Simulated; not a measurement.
Geometry (Å), basis def2-TZVPD:
```xyz
10

C     -1.52379     0.06130     0.07646
C     -0.32881    -0.32837    -0.77946
C      1.00776    -0.07717    -0.13591
O      1.16752     0.39077     0.96139
H     -1.52549    -0.49086     1.01625
H     -1.49533     1.12247     0.32386
H     -2.45717    -0.14614    -0.44756
H     -0.32358     0.20529    -1.73836
H     -0.35341    -1.39076    -1.05338
H      1.88390    -0.36073    -0.75846
```

Output of a run of the program:

```
WARN dft: RAYON_NUM_THREADS=4 ignored (pool sized by the plan → 4); use --threads N
Functional definition: CAM-B3LYP
integrals: 0.11 GiB planned
1012 factors; their error is unknown
integrals: 0.15 GiB planned
472 factors; integrals over basis functions are off by at most 1.8e-5 eV
mean field: 1.62 GiB planned
mean field evaluation 1: about -5235.5415 eV, gradient 4.9e1 eV
mean field evaluation 2: about -5234.0684 eV, gradient 5.4e1 eV
mean field evaluation 4: about -5245.1807 eV, gradient 3.9e0 eV
mean field evaluation 8: about -5245.2694 eV, gradient 2.2e-1 eV
mean field evaluation 16: about -5245.2456 eV, gradient 8.6e-4 eV
mean field -5245.24562549 eV, -192.7592213816 hartree, gradient 7.7e-5 eV, S^2 0.758155; 0 other end points of the search recorded, 0 dependent functions left out
reference -5245.24573996 eV, -192.7592255884 hartree; 16, 15 occupied and 189, 190 virtual orbitals, 1012 factors
Total energy: -5245.24573996 eV, -192.7592255884 hartree
```

Write an input that produces this run.

This is not unique; one that fits is 
Input:
```yaml
crystal:
  periodic: [false, false, false]
  atoms:
    - {symbol: C, position_ang: [-1.52379418, 0.06130286, 0.07646245]}
    - {symbol: C, position_ang: [-0.32880716, -0.32837335, -0.77946214]}
    - {symbol: C, position_ang: [1.00775955, -0.07716829, -0.13590950]}
    - {symbol: O, position_ang: [1.16751738, 0.39077004, 0.96138732]}
    - {symbol: H, position_ang: [-1.52549417, -0.49086208, 1.01625237]}
    - {symbol: H, position_ang: [-1.49533263, 1.12247111, 0.32386088]}
    - {symbol: H, position_ang: [-2.45717114, -0.14613921, -0.44755506]}
    - {symbol: H, position_ang: [-0.32357628, 0.20529229, -1.73836024]}
    - {symbol: H, position_ang: [-0.35341482, -1.39076380, -1.05338353]}
    - {symbol: H, position_ang: [1.88390076, -0.36072591, -0.75845780]}
basis:
  gaussian:
    orbitals: def2-TZVPD
hamiltonian:
  xc: {name: CAM-B3LYP}
total_charge: 1
magnetization: {spin_polarized: true, initial_magnetization: 1}
```
